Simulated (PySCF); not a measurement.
NICS in isomers of C8H11NSi.

NICS = −σ at a ghost point: NICS(0) at the centroid of the ring atoms, NICS(1) 1 Å to either side along the normal of their mean plane, zz for the tensor component along that normal. Level: GIAO PBE0/pcSseg-1 (PySCF, non-relativistic, gas phase) on the GFN2-xTB geometries, one conformer each. Atom numbers follow the mapped SMILES.

Task: Order these rings by mean NICS(1)zz, lowest (most negative) first (ppm).
A. ring C1–C2–C3–C8–C9–N10 in `[cH:1]1[cH:2][c:3]([CH:4]2[CH2:5][SiH2:6][CH2:7]2)[cH:8][cH:9][n:10]1`
B. ring C6–C7–Si8–C9 in `[CH3:1]/[N:2]=[CH:3]/[C:4]#[C:5][C:6]1=[CH:7][SiH2:8][C@H:9]1[CH3:10]`
C. ring Si5–C6–C7–C10 in `[CH:1]#[C:2][CH2:3][CH2:4][Si@H:5]1[CH2:6][C@H:7]([C:8]#[N:9])[CH2:10]1`
D. ring Si4–C5–C6–C10 in `[CH:1]#[C:2][CH2:3][Si@H:4]1[CH2:5][C@H:6]([CH2:7][C:8]#[N:9])[CH2:10]1`
E. ring C5–C6–C7–C8–C9–N10 in `[CH3:1]/[CH:2]=[C:3](\[SiH3:4])[c:5]1[cH:6][cH:7][cH:8][cH:9][n:10]1`

Result: A (-27.5), E (-25.5), B (3.0), D (4.0), C (5.9).

```csv
SMILES,ring,NICS(0),NICS(1),NICS(1)zz,HOMA,rms pucker (Å),ring atoms with four or more neighbours
c1cc(C2C[SiH2]C2)ccn1,6-membered ring with N; formal bonds all aromatic,-7.4,-11.1,-27.5,0.99,0.00,0
C/C=C(\[SiH3])c1ccccn1,6-membered ring with N; formal bonds all aromatic,-6.5,-10.4,-25.5,0.99,0.00,0
C/N=C/C#CC1=C[SiH2][C@H]1C,"4-membered ring with Si; formal bonds 1 double, 3 single",0.5,-2.4,3.0,–,0.00,2
C#CC[Si@H]1C[C@H](CC#N)C1,4-membered ring with Si; formal bonds all single,0.2,-0.8,4.0,–,0.07,4
C#CCC[Si@H]1C[C@H](C#N)C1,4-membered ring with Si; formal bonds all single,1.8,-0.2,5.9,–,0.05,4
```

NICS(0) gives another order. The isotropic NICS(1) gives the same order. HOMA uses Krygowski's 1993 parameters; it is left out where a ring has a four-coordinate atom, a triple bond, no multiple bond or a kind of bond without parameters. NICS(1) and NICS(1)zz are means over the two faces.

Timing: 5 timed runs behind this (PBE0/pcSseg-1 NMR shielding; inputs of 21 atoms) needed 62 s to 3.4 min of wall time each (median 2.4 min), on one thread of various Arm Neoverse and Intel Xeon processors. The machines were shared with other jobs, which can slow a run.
